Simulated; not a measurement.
A rate constant, worked out

An elementary step of C2H7BClN, closed shell (C₂H₇BClN ([CH3][N]([CH3])[BH][Cl]) → C₂H₅BClN ([CH3][N]1[CH2][B]1[Cl]) + H₂; B–H, C–H broken or loosened, B–C, H–H formed or tightened). The start structure is the reactant molecule, and the electronic barrier above it is 3.368 eV by CCSD(T) at an estimated basis limit (MP2 extrapolated from triple and quadruple zeta, plus CCSD(T) − MP2 in triple zeta). Program: an electronic-structure code. Basis: def2-TZVPP and def2-QZVPP. Cores are frozen in the correlated methods. Extrapolation: Hartree–Fock as exp(−7.88 √X), correlation as X^−2.97. Harmonic wavenumbers at PBE0-D4/def2-TZVP, in cm⁻¹:

Start: 147, 190, 232, 242, 343, 373, 459, 794, 836, 900, 1077, 1082, 1120, 1169, 1178, 1265, 1437, 1452, 1475, 1476, 1491, 1492, 1566, 2654, 3022, 3029, 3074, 3079, 3156, 3169.

Saddle: 350i, 173, 216, 243, 319, 414, 520, 766, 818, 841, 886, 1018, 1047, 1070, 1103, 1144, 1207, 1272, 1394, 1441, 1479, 1488, 1502, 2093, 2531, 2966, 3066, 3079, 3129, 3175.

(1) Work out the transition-state-theory rate constant at 500 K from these numbers alone (harmonic vibrations; rotation, path degeneracy and anharmonicity left out), and the Wigner tunnelling factor. Use 1 cm⁻¹ = 1.2398 × 10⁻⁴ eV and k_B = 8.617 × 10⁻⁵ eV/K.

No T1 diagnostic of these runs exceeds 0.012.

Results:

(1) Zero-point energies, half the sums: start 42979/2 cm⁻¹ = 2.6644 eV; saddle, real modes only, 40400/2 cm⁻¹ = 2.5045 eV.
Barrier with zero-point energy: 3.368 + 2.5045 − 2.6644 = 3.2081 eV.
k_BT = 0.04309 eV, so the barrier is 74.46 k_BT.
Vibrational partition functions from the zero-point level, ln q = −Σ ln(1 − exp(−hν/k_BT)): start 5.142, saddle 4.280.
k = (k_BT/h) exp(ln q‡ − ln q) exp(−E0/k_BT), with log₁₀(k_BT/h in s⁻¹) = 13.02: log₁₀ k = 13.02 + (-0.862 − 74.46)/2.3026 = -19.69, so k ≈ 2 × 10^(-20) s⁻¹.
Wigner factor: 1 + (hν‡/k_BT)²/24 = 1 + (1.01)²/24 = 1.04. A change of 1 kcal/mol (0.043 eV) in the barrier would change k by a factor of 2.7 at this temperature.

Labels in which every atom is bracketed show which atoms are joined, not bond orders.

For scale, one of the runs: CCSD(T)/def2-TZVPP, 264 basis functions, launched by `dft run in.yaml --threads 8 --pin off --events-out ev --progress --plain --max-ram 19148MiB`. Hardware: 8 CPU threads of an Intel Xeon Platinum 8488C, shared host. Wall time 54 s; peak host memory 6.6 GiB.
